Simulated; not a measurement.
Reactions of `BC(C=O)[SiH2]Cl`.

Computed with an electronic-structure code on PBE0-D4/def2-TZVP structures; ΔE is electronic, products minus reactants. CCSD(T)/CBS is the MP2 limit (def2-TZVPP, def2-QZVPP) plus CCSD(T) − MP2 in def2-TZVPP, frozen cores. This one scheme is used for every species. def2 core potentials past Kr. For Te outer-core shells are correlated without core-valence functions, which leaves a few kJ/mol of doubt a bond. Each species was taken in one conformer, which may not be the lowest.

(1) Order these by ΔE at CCSD(T)/CBS, lowest first. (Best estimate.)
A. `BC(C=O)[SiH2]Cl` + `[SiH3][TeH]` → `O=C[Te][SiH3]` + `BC[SiH2]Cl`
B. `BC(C=O)[SiH2]Cl` + `BNCC` → `BN(CC)[SiH2]Cl` + `BCC=O`
C. `BC(C=O)[SiH2]Cl` + CH₃OH → `CO[SiH2]Cl` + `BCC=O`
D. `BC(C=O)[SiH2]Cl` + `[NH2][AlH2]` → `[AlH2][NH][SiH2]Cl` + `BCC=O`
E. `BC(C=O)[SiH2]Cl` + H₂S → `S[SiH2]Cl` + `BCC=O`

Largest T1 diagnostic: 0.016, for `O=C[Te][SiH3]`.

Results:

(1) C (-90.6 kJ/mol), D (-55.6 kJ/mol), E (-44.6 kJ/mol), B (-34.1 kJ/mol), A (-8.2 kJ/mol).

Wall times of runs on species here: CCSD(T)/def2-QZVPP single point (3 runs), 8 to 87 s each. They ran on 2 threads (processor not recorded). Development build of the program.
